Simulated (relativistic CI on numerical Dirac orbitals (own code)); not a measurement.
# Cm88+: sensitivity of the levels to the model

Base calculation: Dirac-Coulomb-Breit CI, separate exchange-only KLI orbitals for each configuration, model QED (radiative potential, 1s self-energy scaled to tabulated hydrogen-like ionisation energies), unscaled Slater integrals.

Configuration list (outside the closed core 1s2): 2s2.2p4, 2s.2p5, 2p6, 2s2.2p3.3s, 2s2.2p3.3p, 2p5.3s, 2s2.2p3.3d, 2p5.3p, 2p5.3d, 2s.2p4.3s, 2s.2p4.3p, 2s.2p4.3d, 2s2.2p3.4s, 2s2.2p3.4p, 2s2.2p3.4d, 2s2.2p3.4f. Levels of other configurations are missing.

Variants: (1) configuration mixing switched off. Shifts of the energy above 2s2.2p4 3P_2, in eV, for the lowest level and the first level of each name with at least 55 % of one term (blank where a level changes its place among those of its configuration and J or its character, or is not in the variant):

```tsv
Level	Base	Δ(1)
2s2.2p4 3P_2	0.0	0.0
2s2.2p4 1S_0	91.8	+1.6
2s2.2p4 3P_1	4883.8	-1.1
2s2.2p4 1D_2	4899.9	-1.1
2s.2p5 3P°_2	5512.8	-0.5
2s.2p5 1P°_1	5638.9	0.0
2s2.2p4 3P_0	9844.8	+4.4
2s.2p5 3P°_0	10422.3	-1.0
2s.2p5 3P°_1	10466.1	-0.8
2p6 1S_0	11206.3	-7.3
2s2.2p3.3p 3P_0	16069.1	-1.1
2s2.2p3.3d 3P°_0	16176.7	-1.2
2s2.2p3.3s 3S°_1	19275.3	-1.2
2s2.2p3.3s 3D°_3	19279.0	-1.3
2s2.2p3.3s 1D°_2	19293.4	-0.9
2s2.2p3.3s 3P°_0	19366.9	+1.2
2s2.2p3.3s 3P°_1	19370.0	+0.4
2s2.2p3.3p 3D_1	19544.1	+0.2
2s.2p4.3s 5P_3	19803.5	-1.7
2s.2p4.3s 3P_2	19851.0	-3.3
2s.2p4.3s 3S_1	19967.7	-1.5
2s.2p4.3s 1S_0	20028.3	-4.3
```

At this charge energies of transitions that change n are usually good to better than 1 %, and those within a shell (Δn = 0) to a few per cent.

Ionisation energy from the two ground configurations alone: base 28672.2 eV. The NIST ASD value (theoretical) is 28700 eV.

LS names give the leading component of a level, which can be under half, so a name can repeat, a term be missing and a line seem to break the LS rules.

Timing: of two timed runs behind this, the shorter took 1.4 s of wall time and the longer 1.7 s, on one thread (processor not recorded).
